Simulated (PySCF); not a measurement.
**Static response to an electric field**

Compound: C₄H₁₀OSi₂.
Cartesian coordinates in Å at the GFN2-xTB level; atoms count from 1:
```
atom  x, y, z in Å
C1    -2.8944   -0.4384   -0.0914
C2    -1.5994   -0.6251   -0.2874
C3    -0.5395    0.3603    0.0246
C4     0.5468    0.4503   -1.0861
Si5    2.0982   -0.2488   -0.1796
O6     3.4158    0.7165   -0.1435
Si7    0.5459   -0.2132    1.5446
H8    -3.6242   -1.2009   -0.3055
H9    -3.2772    0.4909    0.2994
H10   -1.2473   -1.5725   -0.6794
H11   -1.0086    1.3323    0.1916
H12    0.2447   -0.1130   -1.9685
H13    0.6684    1.4821   -1.4193
H14    2.7113   -1.4294   -0.7800
H15    3.3696    1.6394    0.0898
H16    0.5532    0.8124    2.6032
H17    0.0297   -1.4309    2.1777
```

Level: CAM-B3LYP/def2-SVPD (PySCF), static field, nuclei fixed, core orbitals frozen in the response. The polarisability tensor in these axes (au):

```
x   130.40   1.81  -2.50
y     1.81  86.86   0.02
z    -2.50   0.02  98.71
```

Question: Give the principal values, the mean and the anisotropy Δα = √{½[(α1 − α2)² + (α2 − α3)² + (α1 − α3)²]}.

Answer: Principal values 86.78, 98.51 and 130.67 au; mean 105.32 au = 15.61 Å³ = 17.37 × 10⁻⁴⁰ C²·m²/J; Δα = 39.35 au (37 % of the mean).

Question: What is the dipole moment, and where does it point?

Answer: (-0.25, 1.20, 0.17) D, 1.23 D in size, pointing from the negative to the positive side. Measured along this direction, the outermost atoms are H14 at the negative end and H11 at the positive end.

Question: In TDDFT the mean static polarisability is Σ f/ω² over all singlet excitations (ω in hartree). How much of it do the 8 lowest give? Their energies (eV) and oscillator strengths: 5.28, 0.0162; 5.61, 0.0076; 6.17, 0.1112; 6.45, 0.0410; 6.51, 0.1347; 6.67, 0.0168; 6.76, 0.1526; 6.96, 0.0439.

Answer: They add up to 9.28 au, 8.8 % of the 105.32 au; the largest single term is 2.47 au, from the state at 6.76 eV. Terms in order: 0.43, 0.18, 2.17, 0.73, 2.35, 0.28, 2.47, 0.67 au. Higher excitations give the rest. The strengths listed sum to 0.524.

Question: What depolarisation ratio follows for Rayleigh scattering of linearly polarised light, taking the static tensor?

Answer: ρ = 3Δα²/(45ᾱ² + 4Δα²) = 4646.3/(499166 + 6195.0) = 0.00919.

Question: Orientational against electronic polarisability at 298 K (dilute gas, rigid molecules)?

Answer: In Gaussian units μ²/3kT = 12.30 Å³ against 15.61 Å³, a ratio of 0.79; the Debye molar polarisation (4π/3)N_A(α + μ²/3kT) is 70.4 cm³/mol, leaving out the vibrational part.

Question: Give the eigenvalues of the traceless quadrupole moment Θ = ½Σq(3rr − r²1), origin at the centre of nuclear charge.

Answer: -8.66, -1.16, 9.81 D·Å. The values depend on the origin, since the dipole doesn't vanish. The electronic extent ⟨r²⟩ about the same centre is 1355 bohr², a root-mean-square distance of 2.33 Å for the 70 electrons.

Question: Molar refractivity from α?

Answer: Lorentz–Lorenz: R = (4π/3)N_A α = 2.5225 cm³/(mol·Å³) × 15.61 Å³ = 39.4 cm³/mol, in the limit of long wavelengths.

The structure is a single GFN2-xTB conformer in the gas phase; no vibrational or solvent corrections.

Cost: the TDDFT CAM-B3LYP/def2-SVPD run behind this (17 atoms in its input) took 2.1 min of wall time on one thread of Intel Xeon at 2.5 GHz, with a peak memory of 1 GiB. The host was shared with other jobs, which can slow a run.
